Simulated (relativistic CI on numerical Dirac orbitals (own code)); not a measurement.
What each ingredient does to the levels of Ds⁹¹⁺

Base calculation: Dirac-Coulomb-Breit CI, separate exchange-only KLI orbitals for each configuration, model QED, unscaled Slater integrals.

Configurations in the expansion (outside the closed core [Ne]): 3s2.3p6.3d, 3s2.3p5.3d2, 3s.3p6.3d2, 3s2.3p6.4s, 3s2.3p6.4p, 3s2.3p6.4d, 3s2.3p5.3d.4s, 3s2.3p6.4f, 3s2.3p5.3d.4p, 3p6.3d3, 3p5.3d4, 3p5.3d3.4s. Double excitations out of closed p, d and f shells are left out; levels of such configurations are missing from the list, as are those of other unlisted configurations, and high levels can miss mixing partners. These lack a partner that the ground configuration has and come out too high: 3s2.3p5.3d.4p.

Variants: (1) P86 correlation estimate; (2) QED terms removed; (3) non-relativistic limit. Shifts of the energy above 3s2.3p6.3d 2D_3/2, in eV, for the lowest level and the first level of each name with at least 55 % of one term (blank where a level changes its place among those of its configuration and J or its character, or is not in the variant):

```tsv
Level	Base	Δ(1)	Δ(2)	Δ(3)
3s2.3p6.3d 2D_3/2	0.00	0.00	0.00	0.00
3s2.3p5.3d2 4D°_1/2	441.02	+0.47	+5.49	-88.38
3s2.3p6.3d 2D_5/2	482.66	0.00	-0.92	-482.66
3s2.3p5.3d2 4G°_9/2	906.95	+0.47	+4.60	-536.81
3s2.3p5.3d2 2H°_11/2	923.22	+0.47	+4.60	
3s2.3p5.3d2 2G°_9/2	953.99	+0.47	+4.60	
3s2.3p5.3d2 2F°_5/2	996.23	+0.47	+4.60	
3s2.3p5.3d2 2P°_1/2	1005.45	+0.47	+4.61	-607.38
3s2.3p5.3d2 4G°_11/2	1386.80	+0.47	+3.70	
3s.3p6.3d2 4F_3/2	3475.82	+0.61	+24.05	-2801.88
3s2.3p5.3d2 2H°_9/2	3548.69	+0.47	+5.59	-3143.08
3s.3p6.3d2 4F_7/2	3952.08	+0.61	+23.15	-3278.14
3s.3p6.3d2 4P_3/2	3970.13	+0.61	+23.16	-3272.48
3s.3p6.3d2 2G_9/2	3978.43	+0.61	+23.15
```

At this charge energies of transitions that change n are usually good to better than 1 %, and those within a shell (Δn = 0) to a few per cent.

Ionisation energy from the two ground configurations alone: base 14207.5 eV. The NIST ASD value (theoretical) is 14200 eV.

LS names give the leading component of a level, which can be under half, so a name can repeat, a term be missing and a line seem to break the LS rules.

Run times: 4 timed runs behind this took 0.23 to 0.47 s of wall time each, on one thread of Arm Neoverse V2. The hosts were shared with other jobs.
